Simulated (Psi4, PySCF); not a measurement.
PySCF was given this input:
```python
from pyscf import gto, scf, mp

mol = gto.M(
    atom='''
C    -0.550091    0.137631    0.116936
N     0.705914   -0.290934   -0.231033
H    -0.839224    0.171356    1.261819
H    -1.307578   -0.532881   -0.331230
H    -0.891479    1.218334   -0.216274
H     1.397430    0.353939    0.201303
''',
    basis='aug-cc-pvdz',
    charge=-1,
    spin=0,
    verbose=4,
)

mf = scf.RHF(mol)
mf.kernel()

pt = mp.MP2(mf, frozen=2)
pt.kernel()
print('E(MP2) = %.10f' % pt.e_tot)
```

### Question
Write the same job for Psi4.

### Answer
This is not unique; one that fits is 
```
memory 2 GB

molecule mol {
-1 1
  C    -0.550091    0.137631    0.116936
  N     0.705914   -0.290934   -0.231033
  H    -0.839224    0.171356    1.261819
  H    -1.307578   -0.532881   -0.331230
  H    -0.891479    1.218334   -0.216274
  H     1.397430    0.353939    0.201303
}

set basis aug-cc-pvdz
set reference rhf
set freeze_core true
set mp2_type conv
set scf_type pk
set puream true
set d_convergence 1e-8

energy('mp2')
print_variables()
```

Both were run: PySCF gave -94.919389 Eh and Psi4 -94.919389 Eh, 0.000 mEh apart.
